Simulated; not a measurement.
Isoelectronic series with 27 electrons, each ion in its NIST ground configuration. All-electron calculation, Dirac Kohn-Sham, PBEsol, spin-unpolarised, spherical densities, finite nucleus; open shells fill j = l - 1/2 first; Fermi nuclear charge, rms radius of each element as measured or else 0.836 A^(1/3) + 0.57 fm. Program: a radial shooting solver on a logarithmic mesh with Libxc functionals. Total energies (hartree) and mean radii <r> (bohr):

ion    configuration  E (hartree)   3d5/2   3d3/2
Co      [Ar] 3d7 4s2  -1391.93836   1.075   1.068
Ge5+        [Ar] 3d9  -2090.23233  0.6848  0.6810
Rb10+       [Ar] 3d9  -2945.19025  0.4986  0.4955
Mo15+       [Ar] 3d9  -3958.86798  0.3971  0.3941
Ag20+       [Ar] 3d9  -5134.74363  0.3314  0.3283
Te25+       [Ar] 3d9  -6477.21080  0.2848  0.2816
La30+       [Ar] 3d9   -7991.6161  0.2500  0.2466
Sm35+       [Ar] 3d9   -9684.3232  0.2228  0.2192
Ho40+       [Ar] 3d9  -11562.9984  0.2009  0.1972
Hf45+       [Ar] 3d9  -13636.7262  0.1830  0.1790
Ir50+       [Ar] 3d9  -15916.5280  0.1680  0.1638
Pb55+       [Ar] 3d9  -18415.5283  0.1552  0.1508
Fr60+       [Ar] 3d9  -21149.5706  0.1443  0.1396
U65+        [Ar] 3d9  -24138.5138  0.1347  0.1298
Bk70+       [Ar] 3d9  -27408.1679  0.1263  0.1211
No75+       [Ar] 3d9  -30988.1166  0.1189  0.1135
Bh80+       [Ar] 3d9  -34919.0053  0.1122  0.1066

Cost: 17 timed runs behind this took 0.06 to 0.1 s of wall time each (median 0.07 s), on one thread (processor not recorded).
